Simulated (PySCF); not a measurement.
Match the calculated data to a structure.

- UV, strongest line: among the 8 lowest singlet transitions: S4 at 7.20 eV (172 nm, f = 0.091) [TDDFT CAM-B3LYP/def2-SVPD]
- Triplet: lowest triplet excitation (Tamm–Dancoff): 5.18 eV [TDA CAM-B3LYP/def2-SVPD]
- UV, first state: lowest singlet excitation: 5.62 eV (221 nm, f = 0.001) [TDDFT CAM-B3LYP/def2-SVPD]
- Dipole: 4.49 D [CAM-B3LYP/def2-SVPD]
- Polarisability: 67.5 au [CAM-B3LYP/def2-SVPD]
- Rotational structure: rotational constants A, B, C: 4.647, 2.526, 1.755 GHz [GFN2-xTB]

The electronic properties come from PySCF, for the isolated species, density fitting. Levels stand in brackets. Geometry: GFN2-xTB, one conformer, isolated molecule.

Task: Which candidate is it?
A. `CN1CCCC1=O`
B. `O=C1CCCCN1`
C. `CC/C=C/C(N)=O`
D. `C/N=C\CCC=O`

Result: B. It is `O=C1CCCCN1`. Numbering: `[O:1]=[C:2]1[CH2:3][CH2:4][CH2:5][CH2:6][NH:7]1`. Its formula, C5H9NO, gives 2 degrees of unsaturation: 1 ring and 1 π bond in the structure found. The optimised geometry has point group C1 and is an asymmetric top.

The others, at the same levels:
- `CC/C=C/C(N)=O` fails: its computed lowest singlet excitation is 4.94 eV (251 nm, f = 0.000) (against 5.62 eV), lowest triplet excitation (Tamm–Dancoff) is 3.94 eV (against 5.18 eV) and strongest line among the 8 lowest singlet transitions is S3 at 6.59 eV (188 nm, f = 0.364) (against S4 at 7.20 eV).
- `CN1CCCC1=O` fails: its computed lowest singlet excitation is 5.90 eV (210 nm, f = 0.001) (against 5.62 eV), rotational constant A is 3.806 GHz (against 4.647 GHz) and dipole moment is 4.23 D (against 4.49 D).
- `C/N=C\CCC=O` fails: its computed lowest singlet excitation is 4.39 eV (282 nm, f = 0.000) (against 5.62 eV), lowest triplet excitation (Tamm–Dancoff) is 3.79 eV (against 5.18 eV) and strongest line among the 8 lowest singlet transitions is S7 at 7.57 eV (164 nm, f = 0.173) (against S4 at 7.20 eV).

Each candidate is one conformer, not necessarily the lowest. The conformers computed, where there is a choice (atom-mapped SMILES and torsion angles):
- `[CH3:1][CH2:2]/[CH:3]=[CH:4]/[C:5]([NH2:6])=[O:7]`: C1–C2–C3–C4 -120°, C3–C4–C5–N6 -179°, H–N6–C5–C4 1°, H–N6–C5–C4 180°
- `[CH3:1]/[N:2]=[CH:3]\[CH2:4][CH2:5][CH:6]=[O:7]`: N2–C3–C4–C5 175°, C3–C4–C5–C6 173°, C4–C5–C6–O7 -2°

The conformers of `O=C1CCCCN1` and `CN1CCCC1=O` aren't listed.

Timing: 4 timed runs behind this (TDDFT CAM-B3LYP/def2-SVPD; inputs of 16 atoms) took 38 to 64 s of wall time each, on one thread (processor not recorded).
